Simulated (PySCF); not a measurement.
**Dipole response of Po(2+) (polonium, charge +2)**

[Xe] 4f14 5d10 6s2 6p2, high-spin 3P determinant. Calculation: PySCF 2.14, in def2-QZVPPD with the def2 core potential (60 electrons) (8s7p5d4f1g, 91 functions); scalar relativity through the core potential. Coupled (time-dependent) response in atomic units; α is the mean over directions.

```csv
method,mean α (bohr³),"α xx, yy, zz",C₆ (like pair),S(−4)
PBEsol,16.38,"14.98, 17.08, 17.08",129.5,56.68
M06-2X,15.55,"14.65, 16.00, 16.00",120.9,49.44
```

S(−4) is the Cauchy moment in α(ω) = α(0) + S(−4) ω² + …

Spin-orbit coupling is absent.

α(iu) at M06-2X:

| u (hartree) | α(iu) (bohr³) |
| --- | --- |
| 0 | 15.55 |
| 0.0500 | 15.43 |
| 0.100 | 15.07 |
| 0.200 | 13.84 |
| 0.300 | 12.26 |
| 0.500 | 9.244 |
| 0.750 | 6.616 |
| 1.00 | 4.998 |
| 1.50 | 3.244 |
| 2.00 | 2.330 |
| 3.00 | 1.390 |
| 5.00 | 0.6517 |

A single London oscillator, α(iu) = α/(1 + u²/ω²), gives C₆ = (3/4) ω α². Matching the computed C₆ needs ω = 4 × 120.9 / (3 × 15.55²) = 0.667 hartree.

For an ion, C₆ is the dispersion term alone; charge-induced terms of lower order in 1/R come first.

The components differ because the open shell of this determinant is not spherical; for a pure term their mean is the scalar polarisability.

Energies and moments cover only the electrons outside the core potential. Spin-orbit coupling is strong in this species (close to jj coupling), so the high-spin LS determinant is a model state, not a physical level.
